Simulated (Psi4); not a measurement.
Here is a job for Psi4.
```
memory 2 GB

molecule {
0 1
Ge    0.00153259   -0.00969248    1.22657057
I     1.01567043   -1.73555606   -0.38529276
I    -1.01659577    1.74140812   -0.35527815
}

set {
  basis def2-svpd
  scf_type pk
  puream true
  d_convergence 1e-8
  dft_radial_points 99
  dft_spherical_points 590
}

energy('bhhlyp')
print_variables()
```

### Question
What does this run give for the total energy, nuclear repulsion energy, number of basis functions, dipole moment?

### Answer

The total energy is -2672.1091 Eh, the nuclear repulsion energy comes out as 411.5623 Eh and the number of basis functions is 108. The dipole moment is 1.63 D.
